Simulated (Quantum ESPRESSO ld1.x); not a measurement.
The numbers below are computed, except where a source is named.
The uranium ion U57+, 35 electrons, occupied as [Ar] 3d10 4s2 4p5 (the NIST ground configuration). Code: ld1.x of Quantum ESPRESSO 7.5. Model: scalar-relativistic Kohn-Sham, LDA (Slater exchange, Perdew-Zunger correlation), spin-polarised, spherical densities, point nucleus; open shells are filled with parallel spins first.

Radial electron density D(r) = 4 pi r^2 rho(r):

r (bohr),D(r) (e/bohr),spin D(r)
0.001026,23.05,0.0000192
0.001315,31.51,0.000179
0.001685,42.43,0.000585
0.002177,56.49,0.00159
0.00279,72.66,0.00381
0.003604,91.09,0.00889
0.004618,108.8,0.0194
0.005965,123.9,0.0421
0.007644,132.1,0.0856
0.009796,131.8,0.166
0.01265,124.2,0.308
0.01622,117.1,0.515
0.02095,121.6,0.772
0.02684,142.7,0.952
0.03467,170.1,0.873
0.04443,176.8,0.447
0.05694,154.1,0.0142
0.07355,131.2,0.355
0.09425,143.5,1.49
0.1217,159.4,1.71
0.156,122.7,0.305
0.2015,64.50,0.693
0.2583,43.87,3.84
0.3309,32.32,4.39
0.4275,11.37,1.72
0.5478,1.502,0.240
0.7077,0.05200,0.00870
0.9068,0.0004358,0.0000755

D(r) has 3 maxima, at r = 0.00855, 0.0413, 0.118 bohr, and minima at 0.0173, 0.0766 bohr, inside which lie 1.84, 10.81 electrons.

Timing: the run behind this needed 0.72 s of wall time on one thread (processor not recorded).
